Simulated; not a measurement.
Reaction (ligand exchange at the Hf–O bond): `C[N](C)[Hf]([OH])([Cl])[N](C)C` + ethanol → `CC[O][Hf]([Cl])([N](C)C)[N](C)C` + H₂O

Program: an electronic-structure code. Geometries: PBE0-D4/def2-TZVP. ΔE: electronic, gas phase. CCSD(T)/CBS is the MP2 limit (def2-TZVPP, def2-QZVPP) plus CCSD(T) − MP2 in def2-TZVPP, frozen cores. This one scheme is used for every species. Functionals use def2-TZVPP. B3LYP here is the variant with VWN-RPA as its local correlation; programs differ in this. def2 core potentials past Kr. For Hf outer-core shells are correlated without core-valence functions, which leaves a few kJ/mol of doubt a bond. One conformer a species, not always the lowest.

Task: Is it downhill or uphill in electronic energy at CCSD(T)/CBS, and by how much? (An estimate is asked.)

Result: Computed: Downhill: ΔE = -0.17 eV.

Task: What do these levels give: LDA (SPW92), PBE-D4, BLYP-D4, r2SCAN0-D4, ωB97M-V, PBE-QIDH, revPBE, r2SCAN, B3LYP, SCS-MP2/def2-TZVPP, CCSD(T)/def2-TZVPP, CCSD/CBS(def2)? (Best estimate.)

Result: The calculation gave: LDA (SPW92) -0.11, PBE-D4 -0.12, BLYP-D4 -0.14, r2SCAN0-D4 -0.12, ωB97M-V -0.11, PBE-QIDH -0.12, revPBE -0.03, r2SCAN -0.08, B3LYP -0.04, SCS-MP2/def2-TZVPP -0.17, CCSD(T)/def2-TZVPP -0.19, CCSD/CBS(def2) -0.14 eV.

Largest T1 diagnostic among the species: 0.014.

Leaving LDA and LC-ωPBE aside and taking each functional with its dispersion term where it has one, the values, not all of them listed here, spread over 0.04 eV, from BLYP-D4 to B2PLYP. LDA lies −0.05 eV from PBE without D4. In def2-TZVPP, CCSD(T) changes the Hartree–Fock value by −0.16 eV (the triples alone add −0.03 eV) and MP2 changes it by −0.18 eV.

Wall-clock times of runs on species here (3 to 28 atoms): CCSD(T)/def2-QZVPP single point, 1.4 s on 2 threads; PBE0-D4/def2-TZVP relaxation (4 runs), 0.8 s to 2.3 min each on 2 to 11 threads, plus one NVIDIA H100 GPU for 2 of the runs. The processor was AMD EPYC 7R13 (where recorded). Some hosts and some GPUs were shared, and the program was a development build.
